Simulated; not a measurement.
An input meant for mer-ScBr3(THF)3 (C₁₂H₂₄Br₃O₃Sc) (charge 0, singlet; scaled by 0.92).

```yaml
crystal:
  periodic: [false, false, false]
  atoms:
    - {symbol: Br, position_ang: [0.821512, 0.081154, 2.360810]}
    - {symbol: Br, position_ang: [0.765667, -0.225461, -2.366596]}
    - {symbol: Br, position_ang: [3.347995, -0.292411, -0.016433]}
    - {symbol: C, position_ang: [-1.872844, -0.586598, -0.788089]}
    - {symbol: C, position_ang: [-3.137350, -0.384820, -0.228012]}
    - {symbol: C, position_ang: [-3.020291, 0.926822, 0.267219]}
    - {symbol: C, position_ang: [-1.730221, 0.910941, 0.805712]}
    - {symbol: C, position_ang: [0.551218, 2.659793, -1.100127]}
    - {symbol: C, position_ang: [0.778758, 3.976331, -0.690019]}
    - {symbol: C, position_ang: [1.983057, 3.848695, 0.027805]}
    - {symbol: C, position_ang: [1.777932, 2.659070, 0.730785]}
    - {symbol: C, position_ang: [0.075137, -2.715059, 1.092397]}
    - {symbol: C, position_ang: [0.054487, -4.048386, 0.674476]}
    - {symbol: C, position_ang: [1.261523, -4.141747, -0.043811]}
    - {symbol: C, position_ang: [1.281863, -2.930435, -0.739231]}
    - {symbol: O, position_ang: [-1.039838, 0.092137, 0.006280]}
    - {symbol: O, position_ang: [1.029669, 1.910527, -0.099597]}
    - {symbol: O, position_ang: [0.680328, -2.061668, 0.093237]}
    - {symbol: Sc, position_ang: [1.038538, -0.092146, -0.004253]}
    - {symbol: H, position_ang: [-1.562937, -1.550212, -0.812126]}
    - {symbol: H, position_ang: [-1.793488, -0.209511, -1.726314]}
    - {symbol: H, position_ang: [-3.879518, -0.499455, -0.906873]}
    - {symbol: H, position_ang: [-3.303548, -1.034659, 0.534403]}
    - {symbol: H, position_ang: [-3.086978, 1.596456, -0.493222]}
    - {symbol: H, position_ang: [-3.720235, 1.165437, 0.958552]}
    - {symbol: H, position_ang: [-1.260066, 1.807702, 0.814355]}
    - {symbol: H, position_ang: [-1.699889, 0.532874, 1.746220]}
    - {symbol: H, position_ang: [-0.422230, 2.413476, -1.233331]}
    - {symbol: H, position_ang: [1.058969, 2.416877, -1.943285]}
    - {symbol: H, position_ang: [0.839122, 4.612792, -1.475239]}
    - {symbol: H, position_ang: [0.034123, 4.298226, -0.078871]}
    - {symbol: H, position_ang: [2.766026, 3.750085, -0.610227]}
    - {symbol: H, position_ang: [2.172828, 4.628574, 0.644445]}
    - {symbol: H, position_ang: [2.617986, 2.135003, 0.938582]}
    - {symbol: H, position_ang: [1.248550, 2.788179, 1.586487]}
    - {symbol: H, position_ang: [-0.835332, -2.293703, 1.230847]}
    - {symbol: H, position_ang: [0.621218, -2.574953, 1.934781]}
    - {symbol: H, position_ang: [-0.004005, -4.689626, 1.455758]}
    - {symbol: H, position_ang: [-0.736624, -4.222897, 0.062118]}
    - {symbol: H, position_ang: [2.048817, -4.195421, 0.594085]}
    - {symbol: H, position_ang: [1.303046, -4.939194, -0.665778]}
    - {symbol: H, position_ang: [2.204991, -2.568777, -0.940370]}
    - {symbol: H, position_ang: [0.742021, -2.954013, -1.597577]}
basis:
  gaussian: {orbitals: STO-3G, final_grid: {core_spheres: 1, valence_spheres: 1, degree: 3}}
hamiltonian: {xc: {name: wB97M-V}}
scf: {omitted_lower_state_checks: [starts]}
```

```sh
$ dft run in.yaml --threads 4 --pin off --events-out ev --progress --plain --max-ram 46080MiB --backend cuda --devices 0, --max-vram 37GiB
```

It prints (some lines left out):

```
Functional definition: wB97M-V
2233 factors; integrals over basis functions are off by at most 1.2e-4 eV
705 factors; integrals over basis functions are off by at most 1.0e-6 eV
mean field evaluation 1: about -247078.6872 eV, gradient 3.3e1 eV
mean field evaluation 2: about -247082.1806 eV, gradient 1.3e1 eV
mean field evaluation 4: about -247082.6509 eV, gradient 5.4e-1 eV
mean field evaluation 8: about -246970.7548 eV, gradient 2.0e1 eV
mean field evaluation 16: about -246977.9001 eV, gradient 7.3e-2 eV
mean field -246977.90012402 eV, -9076.2704219245 hartree, gradient 2.6e-5 eV, S^2 0.000000; 0 other end points of the search recorded, 0 dependent functions left out
reference -246977.90012697 eV, -9076.2704220328 hartree; 123, 123 occupied and 48, 48 virtual orbitals, 2233 factors
Total energy: -246977.90012697 eV, -9076.2704220328 hartree
Checks for a lower state left out: starts
```

In this input the integration grid is far too coarse. The calculation finished and met its thresholds. The result belongs to that input, not to the species as meant.

Time and hardware: the run behind this (43 atoms in its input) took 6.5 s on one NVIDIA H100 GPU, with 4 threads of AMD EPYC 7R13. The host and GPU were shared with other jobs. The program was a development build.
